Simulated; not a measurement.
Reaction (formal exchange of groups at the Si–N bond): `C[SiH2]N[SiH2]O` + `C[SiH2]O` → `C[SiH](O)[SiH2]O` + `C[SiH2]N`

Calculated with an electronic-structure code (gas phase, PBE0-D4/def2-TZVP geometries, no zero-point term in ΔE). CCSD(T)/CBS adds triple-zeta CCSD(T) − MP2 to the extrapolated MP2 energy (def2 sets, frozen cores). This one scheme is used for every species. Functionals use def2-TZVPP. B3LYP here is the variant with VWN-RPA as its local correlation; programs differ in this. Each species was taken in one conformer, which may not be the lowest.

| level | ΔE (kcal/mol) | difference from CCSD(T)/CBS |
| --- | --- | --- |
| PBE-D4 | 17.0 | -5.4 |
| r2SCAN-D4 | 20.6 | -1.8 |
| PBE0-D4 | 18.8 | -3.6 |
| B3LYP-D4 | 21.1 | -1.3 |
| ωB97M-V | 22.7 | 0.3 |
| PBE | 17.0 | -5.4 |
| r2SCAN | 20.6 | -1.8 |
| B3LYP | 21.1 | -1.3 |
| HF/def2-TZVPP | 25.7 | 3.3 |
| MP2/def2-TZVPP | 24.4 | 2.0 |
| SCS-MP2/def2-TZVPP | 24.6 | 2.2 |
| CCSD(T)/def2-TZVPP | 22.7 | 0.3 |
| HF/def2-QZVPP | 26.1 | 3.7 |
| MP2/def2-QZVPP | 24.4 | 2.0 |
| HF/CBS(def2) | 26.2 | 3.8 |
| MP2/CBS(def2) | 24.1 | 1.7 |
| CCSD(T)/CBS | 22.4 | 0 |

Largest T1 diagnostic among the species: 0.012.

From PBE to PBE0 (25 % exact exchange), in def2-TZVPP and without D4, ΔE moves by +1.8 kcal/mol. In def2-TZVPP, CCSD(T) changes the Hartree–Fock value by −3.0 kcal/mol (the triples alone add −0.4 kcal/mol) and MP2 changes it by −1.3 kcal/mol.

CCSD(T)/CBS has its own doubt, a few kJ/mol and more with outer-core shells, so smaller differences from it don't rank the levels.

Wall times of runs on species here (9 to 14 atoms): PBE0-D4/def2-TZVPP single point (4 runs), 2.5 to 4.6 s each; r2SCAN-D4/def2-TZVPP single point (4 runs), 4.6 to 7.5 s each; MP2/def2-QZVPP single point (3 runs), 18 to 36 s each; CCSD(T)/def2-TZVPP single point (4 runs), 50 s to 16 min each. They ran on 2 to 4 threads of Arm Neoverse V2 (where recorded). Some hosts were shared, so the times are rough. The program was a development build.
